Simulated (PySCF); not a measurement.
Simulated absorption spectrum

C6H10N2.
Atom-mapped SMILES: `[H]/[N:6]=[C:5](/[CH2:4][CH2:3][CH2:2][CH3:1])[C:7]#[N:8]` (hydrogens: H9, H10, H11 on C1; H12, H13 on C2; H14, H15 on C3; H16, H17 on C4; H18 on N6)

Theory: TDDFT PBE0/def2-SVPD, vertical, gas phase, core orbitals frozen in the response in PySCF. Geometry: GFN2-xTB, one conformer, isolated molecule. Torsions of this conformer, `[H]/[N:6]=[C:5](/[CH2:4][CH2:3][CH2:2][CH3:1])[C:7]#[N:8]`: C1–C2–C3–C4 179°, C2–C3–C4–C5 177°, C3–C4–C5–N6 118°.

Computed states:

```tsv
state	E (eV)	f
S1	4.62	0.0050
S2	6.29	0.013
S3	6.58	0.102
S4	6.71	0.026
S5	6.95	0.029
S6	7.05	0.021
```

Broadening: Gaussians 0.5 eV wide at half height, area fixed by f = 4.319×10⁻⁹ ∫ε dν̃. The width is an assumption, not a result. The curve ends short of the highest state used, and states not computed would add to its high-energy end.

Q: What does the envelope look like, and where are its maxima?

A: 
(E (eV), ε (L mol⁻¹ cm⁻¹)): (3.87, 1), (3.91, 1), (3.96, 2), (4.01, 5), (4.05, 8), (4.10, 14), (4.15, 24), (4.19, 36), (4.24, 56), (4.29, 83), (4.34, 115), (4.38, 145), (4.43, 183), (4.48, 219), (4.52, 242), (4.57, 262), (4.62, 269), (4.66, 263), (4.71, 244), (4.76, 213), (4.80, 185), (4.85, 146), (4.90, 110), (4.94, 84), (4.99, 57), (5.04, 37), (5.09, 22), (5.13, 14), (5.18, 8), (5.23, 4), (5.27, 2), (5.32, 1), (5.37, 1), (5.41, 0), (5.46, 0), (5.51, 1), (5.55, 2), (5.60, 4), (5.65, 8), (5.70, 16), (5.74, 26), (5.79, 49), (5.84, 86), (5.88, 132), (5.93, 217), (5.98, 343), (6.02, 483), (6.07, 721), (6.12, 1048), (6.16, 1384), (6.21, 1914), (6.26, 2571), (6.31, 3348), (6.35, 4036), (6.40, 4937), (6.45, 5812)

Maxima: 269 nm (4.62 eV), ε about 270, made up of S1 (100%) (ε in L mol⁻¹ cm⁻¹; maxima over ε = 5, shares over 10%). At its high-energy end, 6.45 eV, the curve is still rising (ε about 5800, from S3 and S4).

Q: What would ε be at 4.62 eV, the highest of these maxima, with half the width (0.25 eV)?

A: About 537 L mol⁻¹ cm⁻¹ against 269, a factor of about 2.00; a lone state at its own centre would give exactly 2.

Q: Coming from long wavelengths, where does ε first pass 100 L mol⁻¹ cm⁻¹?

A: At about 287 nm (4.32 eV), 0.30 eV below S1.

Q: On this curve, what absorbance would a 10⁻⁵ mol/L sample give at 222 nm over a 1 cm path?

A: 222 nm is 5.585 eV, where ε is about 2.9 L mol⁻¹ cm⁻¹, so A = ε c l ≈ 2.9e-05 (Beer–Lambert, with the gas-phase spectrum and the assumed width).

Hardware: an AMD EPYC 7B13 with one thread, shared host with 128 logical CPUs at a one-minute load of 10. Cost: 33 s wall, 0.97 GiB resident at most.
